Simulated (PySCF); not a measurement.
A series of related compounds: NbSe(OH)3, H₃NbO₃Se; `[Cl][Nb]([Cl])([Cl])=[Se]`, Cl₃NbSe; NbSe(OSiH3)3 (SMILES [SiH3][O][Nb](=[Se])([O][SiH3])[O][SiH3]); `[F][Nb]([F])([F])=[Se]`, F₃NbSe.

How the numbers were obtained: KT2/pcSseg-1 (def2-TZVP on Nb) with gauge-including orbitals, coordinates at the PBE0-D3(BJ)/def2-SVP level, in PySCF 2.14 (one conformer, gas phase, fast rotation and ring inversion assumed for equivalent nuclei, scalar relativity only through the core potential).

Scale: Me2Se for ⁷⁷Se (1721.33 ppm) (reference shieldings calculated alike).

How does the ⁷⁷Se shift change along the series?

Answers


```csv
compound,change,δ (ppm),HOMO–LUMO gap (eV)
NbSe(OH)3,ligand (all three): Cl to OH,1745,3.65
NbSeCl3,base,2675,2.80
NbSe(OSiH3)3,ligand (all three): Cl to OSiH3,1792,3.48
NbSeF3,ligand (all three): Cl to F,2261,3.28
```

Nb is described by an effective core potential, so it has no shielding of its own here; spin–orbit effects on the atoms bonded to it, which can be large, are absent, and the values of these neighbours are rough. Relativistic effects, spin–orbit coupling among them, are left out; they matter for Se and for the light atoms bonded to it.

Run times: 4 timed runs behind this (KT2/pcSseg-1 Nb:def2-TZVP NMR shielding; inputs of 5 to 17 atoms) needed 17 s to 1.7 min of wall time each, on one thread of Arm Neoverse V1 (where recorded). Some hosts were shared with other jobs.
